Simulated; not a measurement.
RuCp2 (C₁₀H₁₀Ru), relaxed as a singlet with RKS PBE-D4/def2-SVP, starting from the GFN2-xTB geometry. Force threshold 0.03 eV/Å.

In the def2 sets Ru takes a core potential; there is no spin–orbit coupling.

Start:

| atom | x (Å) | y (Å) | z (Å) |
| --- | --- | --- | --- |
| Ru1 | -0.001 | 0.000 | 0.000 |
| C2 | 0.872 | 1.704 | -1.128 |
| C3 | 1.824 | 0.647 | -1.090 |
| C4 | 2.164 | 0.413 | 0.272 |
| C5 | 1.423 | 1.324 | 1.074 |
| C6 | 0.624 | 2.122 | 0.209 |
| H7 | 0.515 | 2.201 | -2.021 |
| H8 | 2.313 | 0.206 | -1.948 |
| H9 | 2.955 | -0.238 | 0.621 |
| H10 | 1.556 | 1.482 | 2.136 |
| H11 | 0.048 | 2.990 | 0.503 |
| C12 | -1.851 | -0.621 | 1.059 |
| C13 | -0.897 | -1.672 | 1.155 |
| C14 | -0.612 | -2.128 | -0.162 |
| C15 | -1.391 | -1.360 | -1.072 |
| C16 | -2.157 | -0.429 | -0.317 |
| H17 | -2.365 | -0.156 | 1.891 |
| H18 | -0.561 | -2.139 | 2.072 |
| H19 | -0.024 | -3.001 | -0.414 |
| H20 | -1.494 | -1.551 | -2.132 |
| H21 | -2.941 | 0.207 | -0.707 |

Question: Estimate the energy that the relaxation releases and the steps that it takes.

Answer: 7.4 kcal/mol, in 4 steps; 12 s on 4 threads of Intel Xeon Platinum 8488C on a shared host. No frequencies were taken in this run, so the end may be a saddle point.

Question: Does the start keep its bonding and symmetry?

Answer: By distances, no bond broke or formed. The bond that changes most is Ru1–C3, from 2.22 to 2.18 Å (atoms count from 1). Point group D5 at the start, D5 at the end, both within 0.05 Å.

Question: Predict the relaxed structure.

Answer: 
Cartesian coordinates in Å:
```
Ru -0.0001 0.0001 -0.0001
C 0.8193 1.6716 -1.1357
C 1.7844 0.6015 -1.0992
C 2.1319 0.3618 0.2791
C 1.3814 1.2838 1.0945
C 0.5702 2.0932 0.2201
H 0.3642 2.0989 -2.0377
H 2.1927 0.0715 -1.9686
H 2.8509 -0.3826 0.6427
H 1.4292 1.3641 2.1874
H -0.1077 2.8977 0.5309
C -1.8147 -0.5717 1.0653
C -0.8478 -1.6361 1.1654
C -0.5576 -2.1011 -0.1679
C -1.3451 -1.3241 -1.0919
C -2.1220 -0.3788 -0.3297
H -2.2501 -0.0151 1.9044
H -0.4181 -2.0319 2.0939
H 0.1316 -2.9126 -0.4318
H -1.3604 -1.4404 -2.1826
H -2.8323 0.3503 -0.7386
```
Bond lengths: 10 × C–C 1.44 Å; 10 × C–Ru 2.18 Å; 10 × C–H 1.10 Å.
